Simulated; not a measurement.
Question: The mean radii <r> (bohr) of the occupied orbitals of an atom or ion are listed with their occupations. All-electron calculation, non-relativistic Kohn-Sham, LDA (Slater exchange, Perdew-Wang correlation), spin-unpolarised, spherical densities, point nucleus. Program: a radial shooting solver on a logarithmic mesh with Libxc functionals.

| orbital | occ. | <r> |
|---|---|---|
| 1s | 2 | 0.01681 |
| 2s | 2 | 0.07040 |
| 2p | 6 | 0.05936 |
| 3s | 2 | 0.1755 |
| 3p | 6 | 0.1664 |
| 3d | 10 | 0.1442 |
| 4s | 2 | 0.3729 |
| 4p | 6 | 0.3720 |
| 4d | 10 | 0.3672 |
| 4f | 14 | 0.3513 |
| 5s | 2 | 0.7038 |

Name the element and its charge.

Answer: Z = 90, thorium, charge +28: Th28+ in [Kr] 4d10 4f14 5s2. The 1s radius gives Z: for a bare nucleus <r> = 1.5/Z, 0.01667 bohr for Z = 90, and screening makes it slightly larger (0.01681 here). The occupations add up to 62, and the charge is Z minus that.

Cost: the run behind this needed 0.1 s of wall time on one thread (processor not recorded).
